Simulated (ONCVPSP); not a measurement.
# Lu: ONCV pseudisation with PW91, fully relativistic reference atom.

Lu (Z = 71), optimised norm-conserving Vanderbilt (ONCV), made with ONCVPSP 4.0.1 (PW91, fully relativistic). Core [Kr] 4d10, reference 4f14 5s2 5p6 5d1 6s2. Waves: 5s+6s: rc 1.75 bohr, ncon 4, nbas 7, qcut 5.5 1/bohr, 2 projectors; 5p: rc 1.65 bohr, ncon 4, nbas 7, qcut 9.6 1/bohr, 1 projector; 5d: rc 2.65 bohr, ncon 4, nbas 9, qcut 5.7 1/bohr, 2 projectors, debl 3.7 Ha; 4f: rc 0.60 bohr, ncon 3, nbas 8, qcut 16.7 1/bohr, 2 projectors, debl 2.8 Ha. Local part: polynomial inside 0.55 bohr (lpopt 5, dvloc0 1 Ha). Core correction: polynomial model core, fcfact 0.65.

Open shells are filled in proportion to 2j + 1.

All-electron outer shells of the reference configuration (PW91, scalar-relativistic, ld1.x):

```
shell  level (eV)  outermost node (bohr)  outermost maximum (bohr)
   4d     -191.95                   0.23                      0.48
   5s      -61.11                   0.57                      1.04
   5p      -31.71                   0.61                      1.19
   4f       -9.68                      –                      0.47
   6s       -4.70                   1.41                      3.04
   5d       -1.80                   0.68                      1.84
```

Question: Does the generator finish with these settings?

Answer: Yes, a potential is produced.

Question: Does the potential have ghost states?

Answer: Ghosts flagged at negative energy: s at -979.4 eV, p3/2 at -634.4 eV, p1/2 at -559.4 eV; GHOST(+) flagged for s at 92.2 eV, d5/2 at 178.4 eV. A true bound ghost makes a file unfit for plane-wave use.

Its largest configuration-test error is +0.8 meV (4f14 5s2 5p6 5d1 6s1). 3 of 4 tests not solved or not reliable.

Timing: the ONCVPSP run behind this needed 14 s on one thread (processor not recorded).
